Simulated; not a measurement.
Reactions of `S[SiH2]Cl`.

Isolated molecules relaxed with PBE0-D4/def2-TZVP; ΔE leaves out vibrations. CCSD(T)/CBS is the MP2 limit (def2-TZVPP, def2-QZVPP) plus CCSD(T) − MP2 in def2-TZVPP, frozen cores. This one scheme is used for every species, atoms too. DFT in def2-TZVPP. B3LYP here is the variant with VWN-RPA as its local correlation; programs differ in this. Open shells (•) are unrestricted, without spin–orbit coupling. Spin–orbit coupling would lower the free atoms: a little for Cl. Elements past krypton have def2 core potentials. Bonds to Ge, I, In are less sure, by a few kJ/mol each and by 10 to 20 or more in all where they break to atoms, as the def2 sets lack core-valence functions. Scalar relativity is left out up to krypton. Each species was taken in one conformer, which may not be the lowest.

| reaction | CCSD(T)/CBS(def2) (eV) |
| --- | --- |
| `S[SiH2]Cl` → Cl• + `[SiH2]S`• | 4.87 |
| `S[SiH2]Cl` → H₂ + `S[Si]Cl` | ? |
| `S[SiH2]Cl` + `C=CN[SiH3]` → `C=CN([SiH3])[SiH2]Cl` + H₂S | 0.03 |
| `S[SiH2]Cl` + `C[NH][GeH2][Cl]` → `Cl[SiH2][NH][GeH2][Cl]` + CH₃SH | -0.36 |
| `S[SiH2]Cl` + `F[C](F)F`• → `S[SiH]Cl`• + `FC(F)F` | ? |
| `S[SiH2]Cl` + `O[SiH2][CH2][GeH2][OH]` → `O[SiH2][SiH2]S` + `[OH][GeH2][CH2]Cl` | ? |
| `S[SiH2]Cl` + `C#C[SiH](F)OC` → `CO[SiH](S)Cl` + `C#C[SiH2]F` | 0.13 |
| `S[SiH2]Cl` + `O[CH2][InH][I]` → `OC[SiH2]S` + `[Cl][InH][I]` | -0.35 |
| `S[SiH2]Cl` + `FCS` → `FCS[SiH2]Cl` + H₂S | 0.01 |
| `S[SiH2]Cl` + `O[SiH2]O` → `O[SiH2]O[SiH2]S` + HCl | -0.22 |

Q: Fill in the missing values. (Best estimate.)

A: The calculation gave: `S[SiH2]Cl` → H₂ + `S[Si]Cl`: +1.57 eV; `S[SiH2]Cl` + `F[C](F)F`• → `S[SiH]Cl`• + `FC(F)F`: -0.77 eV; `S[SiH2]Cl` + `O[SiH2][CH2][GeH2][OH]` → `O[SiH2][SiH2]S` + `[OH][GeH2][CH2]Cl`: +2.14 eV.

Largest T1 diagnostic: 0.016, for `[SiH2]S`•.

Wall times of runs on species here (2 to 14 atoms): PBE0-D4/def2-TZVPP single point (27 runs), 0.05 to 6.5 s each on 2 to 4 threads, plus one NVIDIA H100 GPU for 3 of the runs; PBE0-D4/def2-TZVP vibrational analysis (23 runs), 0.15 s to 5.7 min each on 2 to 4 threads, plus one NVIDIA H100 GPU for 2 of the runs. They ran on various AMD EPYC, Arm Neoverse and Intel Xeon processors (where recorded). Some hosts and some GPUs were shared, and the program was a development build.
